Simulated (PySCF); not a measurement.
PySCF input file for Si(Cl)3(OSiH3) (Cl₃H₃OSi₂), SMILES [SiH3]O[Si](Cl)(Cl)Cl, PBE/def2-TZVP. Coordinates come from a PBE0-D3(BJ)/def2-SVP optimisation. The values are those of a single conformer.

```python
import numpy as np
from pyscf import gto, scf, dft, lo
from pyscf.data import radii
from pyscf.prop.polarizability import rks as pol

mol = gto.M(
    atom='''
    Si   -2.70308189    0.29926577   -0.60101807
    O    -1.09156824    0.62785963   -0.28971935
    Si    0.37349219    0.04298027    0.07527632
    Cl    0.97339135   -1.28664045   -1.35281923
    Cl    1.69818968    1.58370073    0.16532816
    Cl    0.31828509   -0.91179998    1.87852296
    H    -3.30301401   -0.37419005    0.58517586
    H    -2.79994434   -0.58765967   -1.79448195
    H    -3.37796420    1.59810312   -0.86009670
    ''',
    basis='def2-TZVP',
    charge=0,
    spin=0,
    max_memory=1600,
    verbose=4,
)
mf = dft.RKS(mol, xc='pbe').density_fit(auxbasis='def2-universal-jkfit')
mf.grids.level = 3
mf.conv_tol = 1e-10
mf.max_cycle = 100
mf.kernel()
mf.analyze()

# [left out here: the lines that compute and print the populations, bond orders and multipoles]
```

Output:

```
PySCF version 2.14.0

[INPUT] verbose = 4
[INPUT] num. atoms = 9
[INPUT] num. electrons = 90
[INPUT] charge = 0
[INPUT] spin (= nelec alpha-beta = 2S) = 0
[INPUT] symmetry False subgroup None
[INPUT] Mole.unit = angstrom
[INPUT] Symbol           X                Y                Z      unit          X                Y                Z       unit  Magmom
[INPUT]  1 Si    -2.703081890000   0.299265770000  -0.601018070000 AA   -5.108084464372   0.565530343757  -1.135759548215 Bohr   0.0
[INPUT]  2 O     -1.091568240000   0.627859630000  -0.289719350000 AA   -2.062765019874   1.186482745371  -0.547490224487 Bohr   0.0
[INPUT]  3 Si     0.373492190000   0.042980270000   0.075276320000 AA    0.705797948764   0.081220939060   0.142251628465 Bohr   0.0
[INPUT]  4 Cl     0.973391350000  -1.286640450000  -1.352819230000 AA    1.839443063521  -2.431398071287  -2.556457840745 Bohr   0.0
[INPUT]  5 Cl     1.698189680000   1.583700730000   0.165328160000 AA    3.209113402763   2.992760642974   0.312424943078 Bohr   0.0
[INPUT]  6 Cl     0.318285090000  -0.911799980000   1.878522960000 AA    0.601471649633  -1.723052242584   3.549893913107 Bohr   0.0
[INPUT]  7 H     -3.303014010000  -0.374190050000   0.585175860000 AA   -6.241791864501  -0.707116713037   1.105822110107 Bohr   0.0
[INPUT]  8 H     -2.799944340000  -0.587659670000  -1.794481950000 AA   -5.291127966626  -1.110515830752  -3.391079420975 Bohr   0.0
[INPUT]  9 H     -3.377964200000   1.598103120000  -0.860096700000 AA   -6.383427196586   3.019977215613  -1.625347203642 Bohr   0.0

nuclear repulsion = 632.0708044109
number of shells = 88
number of NR pGTOs = 385
number of NR cGTOs = 234
basis = def2-TZVP
ecp = {}


[settings echo left out]
init E= -2036.49365731396
  HOMO = -0.333717408632176  LUMO = -0.076613920443854  gap/eV = 6.99614
cycle= 1 E= -2035.85904083069  delta_E= 0.635  |g|= 0.934  |ddm|= 2.68
  HOMO = -0.155688800605626  LUMO = -0.0392526930155586  gap/eV = 3.16839
cycle= 2 E= -2035.14490142229  delta_E= 0.714  |g|=  2.1  |ddm|= 1.65
  HOMO = -0.270714474209883  LUMO = -0.0544456388060982  gap/eV = 5.88497
cycle= 3 E= -2035.99213774376  delta_E= -0.847  |g|= 0.28  |ddm|=  1.3
  HOMO = -0.287772641461791  LUMO = -0.048699231025931  gap/eV = 6.50552
cycle= 4 E= -2036.00737890749  delta_E= -0.0152  |g|= 0.127  |ddm|=  0.3
  HOMO = -0.290903375898087  LUMO = -0.0535750707046797  gap/eV = 6.45803
cycle= 5 E= -2036.01028674485  delta_E= -0.00291  |g|= 0.0512  |ddm|= 0.116
  HOMO = -0.288429971401077  LUMO = -0.0507566724633657  gap/eV = 6.46742
cycle= 6 E= -2036.01095862152  delta_E= -0.000672  |g|= 0.0103  |ddm|= 0.0439
  HOMO = -0.288843655029619  LUMO = -0.0510992734055152  gap/eV = 6.46935
cycle= 7 E= -2036.01098327121  delta_E= -2.46e-05  |g|= 0.00205  |ddm|= 0.00808
  HOMO = -0.288798529431516  LUMO = -0.0511167767574131  gap/eV = 6.46765
cycle= 8 E= -2036.01098427506  delta_E= -1e-06  |g|= 0.000599  |ddm|= 0.00186
  HOMO = -0.288808402762225  LUMO = -0.0511078626587186  gap/eV = 6.46816
cycle= 9 E= -2036.01098435555  delta_E= -8.05e-08  |g|= 0.000161  |ddm|= 0.000559
  HOMO = -0.288808649545972  LUMO = -0.0511104995034945  gap/eV = 6.46810
cycle= 10 E= -2036.01098436169  delta_E= -6.13e-09  |g|= 5.38e-05  |ddm|= 0.000178
  HOMO = -0.28881434374347  LUMO = -0.0511129133455948  gap/eV = 6.46819
cycle= 11 E= -2036.0109843623  delta_E= -6.1e-10  |g|= 2.44e-05  |ddm|= 6.09e-05
  HOMO = -0.288812137380959  LUMO = -0.0511120864433519  gap/eV = 6.46815
cycle= 12 E= -2036.01098436244  delta_E= -1.41e-10  |g|= 2.85e-06  |ddm|= 2.11e-05
  HOMO = -0.288811949731287  LUMO = -0.0511119123138432  gap/eV = 6.46815
cycle= 13 E= -2036.01098436244  delta_E= -2.27e-12  |g|= 1.25e-06  |ddm|= 2.87e-06
  HOMO = -0.288812016689125  LUMO = -0.0511119640830863  gap/eV = 6.46815
Extra cycle  E= -2036.01098436245  delta_E= -7.73e-12  |g|= 1.7e-06  |ddm|= 2.16e-06
converged SCF energy = -2036.01098436245
**** SCF Summaries ****
Total Energy =                       -2036.010984362446379
Nuclear Repulsion Energy =             632.070804410899655
One-electron Energy =                -4075.258020686881991
Two-electron Energy =                 1407.176231913535958
Two-electron Coulomb Energy =         1542.712276174650469
DFT Exchange-Correlation Energy =     -135.536044261114398
HOMO-LUMO gap [eV] =                     6.468147888437227
**** MO energy ****
MO #1   energy= -100.673522553366  occ= 2
MO #2   energy= -100.672613375358  occ= 2
MO #3   energy= -100.67259137824   occ= 2
MO #4   energy= -65.5204845796045  occ= 2
MO #5   energy= -65.4401609070218  occ= 2
MO #6   energy= -18.7833280806182  occ= 2
MO #7   energy= -9.1890703658318   occ= 2
MO #8   energy= -9.18814681108303  occ= 2
MO #9   energy= -9.18812309317943  occ= 2
MO #10  energy= -7.00974855101663  occ= 2
MO #11  energy= -7.00872813018907  occ= 2
MO #12  energy= -7.00871618342171  occ= 2
MO #13  energy= -7.00331545158262  occ= 2
MO #14  energy= -7.0032964896165   occ= 2
MO #15  energy= -7.00246692198389  occ= 2
[...]
pop of  1 O 3dxy          0.00194
pop of  1 O 3dyz          0.00109
pop of  1 O 3dz^2         0.00142
pop of  1 O 3dxz          0.00057
pop of  1 O 3dx2-y2       0.00236
pop of  1 O 4dxy          0.00032
pop of  1 O 4dyz          0.00019
pop of  1 O 4dz^2         0.00026
pop of  1 O 4dxz          0.00013
pop of  1 O 4dx2-y2       0.00035
pop of  1 O 4f-3          0.00044
pop of  1 O 4f-2          0.00009
pop of  1 O 4f-1          0.00005
pop of  1 O 4f+0          0.00022
pop of  1 O 4f+1          0.00037
pop of  1 O 4f+2          0.00030
pop of  1 O 4f+3          0.00041
pop of  2 Si 1s           1.99998
pop of  2 Si 2s           1.99960
pop of  2 Si 3s           0.86868
pop of  2 Si 4s           0.01164
pop of  2 Si 5s           0.00044
pop of  2 Si 2px          1.99982
pop of  2 Si 2py          1.99981
pop of  2 Si 2pz          1.99981
pop of  2 Si 3px          0.59750
pop of  2 Si 3py          0.62992
pop of  2 Si 3pz          0.63807
pop of  2 Si 4px          0.01009
pop of  2 Si 4py          0.01630
pop of  2 Si 4pz          0.01610
pop of  2 Si 5px          0.00258
pop of  2 Si 5py          0.00134
pop of  2 Si 5pz          0.00102
pop of  2 Si 6px          0.00025
pop of  2 Si 6py          0.00008
pop of  2 Si 6pz          0.00007
pop of  2 Si 3dxy         0.01556
pop of  2 Si 3dyz         0.01511
pop of  2 Si 3dz^2        0.01531
pop of  2 Si 3dxz         0.01908
pop of  2 Si 3dx2-y2      0.01692
pop of  2 Si 4dxy         0.00499
pop of  2 Si 4dyz         0.00483
pop of  2 Si 4dz^2        0.00406
pop of  2 Si 4dxz         0.00281
pop of  2 Si 4dx2-y2      0.00311
pop of  2 Si 4f-3         0.00136
pop of  2 Si 4f-2         0.00141
pop of  2 Si 4f-1         0.00206
pop of  2 Si 4f+0         0.00140
pop of  2 Si 4f+1         0.00062
pop of  2 Si 4f+2         0.00049
pop of  2 Si 4f+3         0.00141
pop of  3 Cl 1s           1.99999
pop of  3 Cl 2s           1.99963
pop of  3 Cl 3s           1.86165
pop of  3 Cl 4s           0.00224
pop of  3 Cl 5s           0.00023
pop of  3 Cl 2px          1.99989
pop of  3 Cl 2py          1.99988
pop of  3 Cl 2pz          1.99988
pop of  3 Cl 3px          1.88090
pop of  3 Cl 3py          1.75200
pop of  3 Cl 3pz          1.72294
pop of  3 Cl 4px          0.00136
pop of  3 Cl 4py          0.00203
pop of  3 Cl 4pz          0.00212
pop of  3 Cl 5px          0.00023
pop of  3 Cl 5py          0.00045
pop of  3 Cl 5pz          0.00048
pop of  3 Cl 6px          0.00010
pop of  3 Cl 6py          0.00013
pop of  3 Cl 6pz          0.00013
pop of  3 Cl 3dxy         0.00332
pop of  3 Cl 3dyz         0.00883
pop of  3 Cl 3dz^2        0.00426
pop of  3 Cl 3dxz         0.00355
pop of  3 Cl 3dx2-y2      0.00303
pop of  3 Cl 4dxy         0.00031
pop of  3 Cl 4dyz         0.00049
pop of  3 Cl 4dz^2        0.00047
pop of  3 Cl 4dxz         0.00032
pop of  3 Cl 4dx2-y2      0.00030
pop of  3 Cl 4f-3         0.00013
pop of  3 Cl 4f-2         0.00045
pop of  3 Cl 4f-1         0.00056
pop of  3 Cl 4f+0         0.00025
pop of  3 Cl 4f+1         0.00017
pop of  3 Cl 4f+2         0.00042
pop of  3 Cl 4f+3         0.00015
pop of  4 Cl 1s           1.99999
pop of  4 Cl 2s           1.99963
pop of  4 Cl 3s           1.85826
pop of  4 Cl 4s           0.00217
pop of  4 Cl 5s           0.00023
pop of  4 Cl 2px          1.99988
pop of  4 Cl 2py          1.99988
pop of  4 Cl 2pz          1.99989
pop of  4 Cl 3px          1.75133
pop of  4 Cl 3py          1.68449
pop of  4 Cl 3pz          1.90932
pop of  4 Cl 4px          0.00198
pop of  4 Cl 4py          0.00231
pop of  4 Cl 4pz          0.00174
pop of  4 Cl 5px          0.00045
pop of  4 Cl 5py          0.00050
pop of  4 Cl 5pz          0.00016
pop of  4 Cl 6px          0.00013
pop of  4 Cl 6py          0.00013
pop of  4 Cl 6pz          0.00013
pop of  4 Cl 3dxy         0.01034
pop of  4 Cl 3dyz         0.00293
pop of  4 Cl 3dz^2        0.00357
pop of  4 Cl 3dxz         0.00199
pop of  4 Cl 3dx2-y2      0.00458
pop of  4 Cl 4dxy         0.00053
pop of  4 Cl 4dyz         0.00038
pop of  4 Cl 4dz^2        0.00020
pop of  4 Cl 4dxz         0.00025
pop of  4 Cl 4dx2-y2      0.00055
pop of  4 Cl 4f-3         0.00052
pop of  4 Cl 4f-2         0.00028
pop of  4 Cl 4f-1         0.00028
pop of  4 Cl 4f+0         0.00017
pop of  4 Cl 4f+1         0.00021
pop of  4 Cl 4f+2         0.00005
pop of  4 Cl 4f+3         0.00068
pop of  5 Cl 1s           1.99999
pop of  5 Cl 2s           1.99963
pop of  5 Cl 3s           1.86158
pop of  5 Cl 4s           0.00224
pop of  5 Cl 5s           0.00023
pop of  5 Cl 2px          1.99989
pop of  5 Cl 2py          1.99989
pop of  5 Cl 2pz          1.99987
pop of  5 Cl 3px          1.90905
pop of  5 Cl 3py          1.82957
pop of  5 Cl 3pz          1.61693
pop of  5 Cl 4px          0.00129
pop of  5 Cl 4py          0.00181
pop of  5 Cl 4pz          0.00243
pop of  5 Cl 5px          0.00016
pop of  5 Cl 5py          0.00031
pop of  5 Cl 5pz          0.00069
pop of  5 Cl 6px          0.00009
pop of  5 Cl 6py          0.00013
pop of  5 Cl 6pz          0.00014
pop of  5 Cl 3dxy         0.00128
pop of  5 Cl 3dyz         0.00840
pop of  5 Cl 3dz^2        0.00833
pop of  5 Cl 3dxz         0.00361
pop of  5 Cl 3dx2-y2      0.00136
pop of  5 Cl 4dxy         0.00018
pop of  5 Cl 4dyz         0.00053
pop of  5 Cl 4dz^2        0.00061
pop of  5 Cl 4dxz         0.00043
pop of  5 Cl 4dx2-y2      0.00014
pop of  5 Cl 4f-3         0.00003
pop of  5 Cl 4f-2         0.00021
pop of  5 Cl 4f-1         0.00083
pop of  5 Cl 4f+0         0.00050
pop of  5 Cl 4f+1         0.00024
pop of  5 Cl 4f+2         0.00028
pop of  5 Cl 4f+3         0.00003
pop of  6 H 1s            1.08099
pop of  6 H 2s            0.00386
pop of  6 H 3s            0.00086
pop of  6 H 2px           0.00062
pop of  6 H 2py           0.00082
pop of  6 H 2pz           0.00278
pop of  7 H 1s            1.08084
pop of  7 H 2s            0.00387
pop of  7 H 3s            0.00085
pop of  7 H 2px           0.00018
pop of  7 H 2py           0.00143
pop of  7 H 2pz           0.00262
pop of  8 H 1s            1.07354
pop of  8 H 2s            0.00401
pop of  8 H 3s            0.00067
pop of  8 H 2px           0.00077
pop of  8 H 2py           0.00328
pop of  8 H 2pz           0.00013
 [note: PySCF takes these on meta-Lowdin orbitals]
 ** Mulliken atomic charges  **
charge of    0Si =      0.69757
charge of    1O =     -0.78548
charge of    2Si =      1.09639
charge of    3Cl =     -0.25327
charge of    4Cl =     -0.24014
charge of    5Cl =     -0.25295
charge of    6H =     -0.08993
charge of    7H =     -0.08979
charge of    8H =     -0.08240
Dipole moment(X, Y, Z, Debye): -1.40766,  0.07030, -0.30594
Mulliken charges [ 0.2493 -0.2656  0.5693 -0.1721 -0.157  -0.1718 -0.0184 -0.0183 -0.0153] spin [0. 0. 0. 0. 0. 0. 0. 0. 0.]
lowdin charges [ 0.1684  0.0279 -0.9613  0.2861  0.2994  0.2863 -0.0361 -0.0361 -0.0347] spin [0. 0. 0. 0. 0. 0. 0. 0. 0.]
meta_lowdin charges [ 0.6976 -0.7855  1.0964 -0.2533 -0.2401 -0.2529 -0.0899 -0.0898 -0.0824] spin [0. 0. 0. 0. 0. 0. 0. 0. 0.]
IAO charges [ 0.8243 -0.8427  1.2035 -0.2788 -0.2665 -0.2786 -0.1232 -0.123  -0.115 ] spin [0. 0. 0. 0. 0. 0. 0. 0. 0.]
bond order Si1-O2: Mayer 1.102, Wiberg (Lowdin) 1.517
bond order Si1-Si3: Mayer 0.068, Wiberg (Lowdin) 0.199
bond order O2-Si3: Mayer 1.269, Wiberg (Lowdin) 1.666
bond order Si3-Cl4: Mayer 1.217, Wiberg (Lowdin) 1.867
bond order Si3-Cl5: Mayer 1.251, Wiberg (Lowdin) 1.890
bond order Si3-Cl6: Mayer 1.218, Wiberg (Lowdin) 1.868
bond order Si1-H7: Mayer 0.937, Wiberg (Lowdin) 0.967
bond order Si1-H8: Mayer 0.937, Wiberg (Lowdin) 0.967
bond order Si1-H9: Mayer 0.941, Wiberg (Lowdin) 0.969
dipole / D [-1.4077  0.0703 -0.3059] traceless quadrupole (Buckingham) / D A [[ 3.9537  0.0371  1.261 ]
 [ 0.0371 -2.191   0.0128]
 [ 1.261   0.0128 -1.7627]]
ESP charges [ 3.355e-01 -9.430e-02 -8.730e-02 -1.000e-04  1.060e-02 -1.200e-03
 -5.310e-02 -5.310e-02 -5.700e-02]
Isotropic polarizability 86.9061603684
Polarizability anisotropy 5.01396593551
 [note: both in bohr^3. PySCF forms this anisotropy from the diagonal elements alone (xx 90.11, yy 84.49, zz 86.11), so it depends on the axes; the off-diagonal elements (xy 2.00, xz 0.68, yz 0.55) make the rotation-invariant anisotropy larger]
```

Self-consistency was reached.

Cost: about 3 core-minutes (a rough figure).
